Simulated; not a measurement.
A set of 12 reactions (substitution), with CCSD(T)/CBS values in kJ/mol:

```
                                                                                       reaction     ΔE
`C=[CH][Al]([CH3])[OH]` + `[OH][Sn]([F])([F])[F]` → `C[O][Sn]([F])([F])[F]` + `C=[CH][AlH][OH]`  105.1
                                                  `CCCCCCS` + `O[SiH3]` → `[SiH3]OCCS` + `CCCC`   41.9
                                `CO[SiH2]CCl` + `C#C[SiH](O)F` → `C#C[SiH](F)OC` + `O[SiH2]CCl`   -3.4
                                                        `CCCCCCS` + `C#CO` → `C#COCC` + `CCCCS`   24.3
                                         `[NH2][AlH][O]CF` + `OBF` → `FBOCF` + `[NH2][AlH][OH]`   15.3
           `C[N]=[Ta]([Cl])([Cl])[Cl]` + `CC(=N)S` → `C/N=C(\C)S` + `[NH]=[Ta]([Cl])([Cl])[Cl]`   24.7
                                 `C#CC(F)[SiH3]` + `[SiH3][SeH]` → `C#C[Se][SiH3]` + `FC[SiH3]`   16.3
                                             `O/C([SiH3])=C/S` + HCl → `O/C([SiH3])=C\Cl` + H₂S   -2.0
                `C[C](C)(C)[Sn]([Cl])([Cl])[Cl]` + CH₃SH → `CSC(C)(C)C` + `[Cl][SnH]([Cl])[Cl]`   46.6
                                              `FCC1=C[SiH2]1` + `OCF` → `FCOC1=C[SiH2]1` + `CF`   35.0
                                    `C[N]([GeH3])c1ccccc1` + HCl → `Clc1ccccc1` + `C[NH][GeH3]`   27.5
                                                              `CCCCCCS` + NH₃ → `CCCCCCN` + H₂S   28.8
```

Program: an electronic-structure code. Geometries: PBE0-D4/def2-TZVP. ΔE: electronic, gas phase. CBS: MP2 limit from def2 TZ/QZ plus the TZ coupled-cluster correction, frozen cores. This one scheme is used for every species. Double bonds are as drawn, so ΔE can hold a change between cis and trans. Functionals use def2-TZVPP. B3LYP here is the variant with VWN-RPA as its local correlation; programs differ in this. def2 core potentials past Kr. For Ge, Se, Sn, Ta outer-core shells are correlated without core-valence functions, which leaves a few kJ/mol of doubt a bond. Scalar relativity is left out up to krypton. Each species was taken in one conformer, which may not be the lowest.

(1) Give the mean, mean absolute and largest difference (level minus CCSD(T)/CBS, kJ/mol) for: PBE-D4, B3LYP-D4, ωB97X-V, ωB97M-V, B2PLYP, PBE, PBE0, HF/def2-TZVPP, MP2/def2-TZVPP, SCS-MP2/def2-TZVPP, CCSD/def2-TZVPP, CCSD(T)/def2-TZVPP, MP2/CBS(def2), CCSD/CBS(def2). (Best estimate.)

The largest T1 diagnostic in the set is 0.017, for `[NH]=[Ta]([Cl])([Cl])[Cl]` (customary mark 0.02).

CCSD(T)/CBS is a level of theory with its own doubt, and the functionals carry their triple-zeta basis error, so these figures describe this set and don't rank the functionals.

Answers

(1) Computed: 
```json
{"level": "PBE-D4", "mean": "-1.5", "mean absolute": "2.5", "largest": "-7.4"}
{"level": "B3LYP-D4", "mean": "-2.8", "mean absolute": "3.9", "largest": "-10.5"}
{"level": "ωB97X-V", "mean": "-3.5", "mean absolute": "4.3", "largest": "-10.0"}
{"level": "ωB97M-V", "mean": "-1.7", "mean absolute": "2.8", "largest": "-8.5"}
{"level": "B2PLYP", "mean": "-3.5", "mean absolute": "4.5", "largest": "-10.6"}
{"level": "PBE", "mean": "-3.7", "mean absolute": "4.6", "largest": "-10.3"}
{"level": "PBE0", "mean": "-2.8", "mean absolute": "3.7", "largest": "-10.2"}
{"level": "HF/def2-TZVPP", "mean": "-8.7", "mean absolute": "10.1", "largest": "-20.7"}
{"level": "MP2/def2-TZVPP", "mean": "1.9", "mean absolute": "3.0", "largest": "7.3"}
{"level": "SCS-MP2/def2-TZVPP", "mean": "-1.3", "mean absolute": "2.6", "largest": "6.5"}
{"level": "CCSD/def2-TZVPP", "mean": "-1.5", "mean absolute": "1.8", "largest": "-6.0"}
{"level": "CCSD(T)/def2-TZVPP", "mean": "-0.9", "mean absolute": "1.8", "largest": "-4.0"}
{"level": "MP2/CBS(def2)", "mean": "2.8", "mean absolute": "3.6", "largest": "6.9"}
{"level": "CCSD/CBS(def2)", "mean": "-0.6", "mean absolute": "1.2", "largest": "-3.1"}
```

Wall-clock times of runs on species here (2 to 22 atoms): PBE-D4/def2-TZVPP single point (44 runs), 0.2 to 11 s each on 2 to 4 threads, plus one NVIDIA H100 GPU for 6 of the runs; B3LYP-D4/def2-TZVPP single point (44 runs), 0.25 to 16 s each on 2 to 4 threads, plus one NVIDIA H100 GPU for 6 of the runs; B97M-V/def2-TZVPP single point (41 runs), 0.55 to 24 s each on 2 to 4 threads, plus one NVIDIA H100 GPU for 6 of the runs; wB97M-V/def2-TZVPP single point (44 runs), 0.7 to 38 s each on 2 to 4 threads, plus one NVIDIA H100 GPU for 6 of the runs; PBE0-D4/def2-TZVP relaxation (44 runs), 0.6 s to 3.8 min each on 2 to 4 threads, plus one NVIDIA H100 GPU for 6 of the runs; PBE0-D4/def2-TZVP vibrational analysis (36 runs), 1.5 s to 6.6 min each on 2 to 4 threads, plus one NVIDIA H100 GPU for one of the runs. They ran on various AMD EPYC, Arm Neoverse and Intel Xeon processors (where recorded). Some hosts and some GPUs were shared, so the times are rough. The program was a development build.
